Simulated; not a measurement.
Q: Successive ionisation energies (eV) of one element, from differences of total energies of ions in their ground configurations, starting at charge 22: 593.98, 624.69, 664.00, 696.06, 728.38, 760.93, 793.64, 979.06, 1014.5, 1050.0, 1094.1, 1130.7, 1167.1, 1363.7, 1407.1, 1670.9, 1740.9, 1811.9, 1883.9, 1956.8, 2030.6, 2105.3. All-electron calculation, scalar-relativistic Kohn-Sham, BLYP, spin-polarised, spherical densities, finite nucleus; open shells are filled with parallel spins first (spin-orbit coupling, left out, can overturn this in heavy ions); Fermi nuclear charge, rms radius 5.82 fm (estimated from 0.836 A^(1/3) + 0.57 fm). Program: a radial shooting solver on a logarithmic mesh with Libxc functionals. Which element is it?

A: Berkelium (Z = 97). The first species listed is Bk22+ in [Xe] 4f14 5d7, the last Bk43+ in [Kr] 4d10 4f8.

Run times: 23 timed runs behind this took 0.23 to 0.3 s of wall time each (median 0.27 s), on one thread (processor not recorded).
